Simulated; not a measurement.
Species: Pd I. Configuration: [Kr] 4d10 (the NIST ground configuration). Method: scalar-relativistic Kohn-Sham, TASK exchange with Perdew-Wang LDA correlation, spin-polarised, spherical densities, finite nucleus; meta-GGA in the generalised Kohn-Sham scheme; Fermi nuclear charge, rms radius 4.5318 fm; computed with a radial shooting solver on a logarithmic mesh with Libxc functionals.

Local quantities along the radius. ELF = 1/(1 + alpha^2) is the electron localisation function; alpha = (tau - tau_W)/tau_unif compares the Pauli kinetic energy density with that of the uniform gas (summed over spins); r v_xc is r times the local exchange-correlation potential of spin up (hartree bohr, multiplicative part alone). tau is taken from the large components.

r (bohr)	ELF	alpha	r v_xc
0.001883	0.999	0.02281	-0.2135
0.002472	0.999	0.02389	-0.2313
0.003245	0.999	0.02585	-0.2558
0.004259	0.999	0.02908	-0.2868
0.005546	0.999	0.03414	-0.3220
0.00728	0.998	0.04269	-0.3610
0.009555	0.997	0.05750	-0.3978
0.01254	0.993	0.08503	-0.4288
0.01646	0.981	0.1409	-0.4739
0.02161	0.934	0.2654	-0.6173
0.02836	0.766	0.5532	-0.7712
0.03723	0.451	1.104	-0.6352
0.04887	0.312	1.485	-0.7012
0.06414	0.464	1.075	-0.8752
0.08352	0.702	0.6520	-0.9996
0.1096	0.753	0.5727	-1.131
0.1439	0.526	0.9487	-1.131
0.1889	0.300	1.526	-1.084
0.2479	0.532	0.9376	-1.343
0.3254	0.763	0.5571	-1.474
0.4271	0.679	0.6874	-1.549
0.5606	0.223	1.868	-0.9210
0.7359	0.367	1.314	-1.306
0.9659	0.744	0.5859	-1.472
1.268	0.697	0.6597	-1.537
1.651	0.480	1.040	-1.365
2.167	0.243	1.766	-0.9773
2.844	0.099	3.016	-0.5372
3.733	0.029	5.767	-0.1762
4.9	0.006	13.25	-0.1379

On this mesh the ELF has minima near r = 0.049, 0.19, 0.64 bohr, which separate the shells, and maxima near 0.096 (0.76), 0.37 (0.77), 1.1 (0.75).

The run behind this took 0.28 s of wall time on one thread of Arm Neoverse N1. The host was shared, so the time is rough.
